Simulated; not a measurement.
Values are calculated unless marked as measured or tabulated.
All-electron atom: Es XLV in [Kr] 4d10 4f9 (the NIST ground configuration). Code: a radial shooting solver on a logarithmic mesh with Libxc functionals. Model: Dirac Kohn-Sham, LB94 model potential, spin-unpolarised, spherical densities, finite nucleus; open shells fill j = l - 1/2 first; Fermi nuclear charge, rms radius 5.85 fm (estimated from 0.836 A^(1/3) + 0.57 fm).

Normalised radial functions P(r) = r R(r) (large component), r in bohr:

```
   r/bohr * 4s1/2, o 4p3/2, + 4d3/2 (the largest magnitude, 2.27, reaches the edge; | marks zero, & curves that meet)
 0.001329                             &    *
  0.00169                             &     *
 0.002148                             &      *
 0.002731                             +o     *
   0.0035                             +o      *
 0.004449                             +o      *
 0.005656                             + o    *
  0.00719                             +  o  *
  0.00914                             +   o*
  0.01162                             |+*   o
  0.01477                            *|+     o
  0.01878                        *    | +      o
  0.02387                    *        |   +      o
  0.03035                  *          |     +    o
  0.03858                   *         |       +o
  0.04904                        *    |    o     +
  0.06234                          o  |  *          +
  0.07925                   o         |           *  +
   0.1007              o              |            +  *
   0.1281                o            |    +     *
   0.1641                      + *   o|
   0.2086         * +                 |             o
   0.2652  *  +                       |                       o
   0.3372      +*                     |                       o
   0.4286              +  *           |               o
   0.5449                      +  *   |      o
   0.6927                           +*| o
   0.8806                             &
```

4s1/2: eigenvalue -3500.9 eV, 3 radial nodes at r = 0.0135, 0.0571, 0.154 bohr, <r> = 0.277 bohr, 90 % of the charge inside 0.395 bohr. 4p3/2: eigenvalue -2937.7 eV, 2 radial nodes at r = 0.0577, 0.167 bohr, <r> = 0.307 bohr, 90 % of the charge inside 0.440 bohr. 4d3/2: eigenvalue -2651.5 eV, 1 radial node at r = 0.144 bohr, <r> = 0.297 bohr, 90 % of the charge inside 0.436 bohr.

Cost: the calculation behind this took 0.15 s on one thread (processor not recorded).
